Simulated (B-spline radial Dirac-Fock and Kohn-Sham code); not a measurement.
X-ray form factors of einsteinium in several charge states

Model: Dirac-Fock densities. Program: a radial atomic solver.

Configurations: Es²⁸⁺ [Xe] 4f14 5d3; Es³²⁺ [Kr] 4d10 4f14 5s2 5p5; Es³³⁺ [Kr] 4d10 4f14 5s2 5p4; Es³⁴⁺ [Kr] 4d10 4f14 5s2 5p3; Es³⁷⁺ [Kr] 4d10 4f14 5s2. The first column is f₀ of Es²⁸⁺, the others are differences from it.

```
s (Å⁻¹)   Es²⁸⁺  Δ Es³²⁺  Δ Es³³⁺  Δ Es³⁴⁺  Δ Es³⁷⁺
      0  71.000   -4.000   -5.000   -6.000   -9.000
    0.1  70.382   -3.852   -4.821   -5.790   -8.702
    0.2  68.592   -3.434   -4.313   -5.195   -7.856
    0.3  65.805   -2.816   -3.561   -4.311   -6.589
    0.4  62.274   -2.096   -2.680   -3.271   -5.085
    0.5  58.286   -1.378   -1.793   -2.217   -3.539
    0.7  49.995   -0.256   -0.381   -0.515   -0.968
    0.9  42.473   +0.243   +0.281   +0.315   +0.387
    1.1  36.270   +0.253   +0.330   +0.408   +0.639
    1.4  29.142   -0.021   +0.001   +0.026   +0.115
```

Values without a named source are computed, but for edge energies of neutral atoms, which are taken from tables.
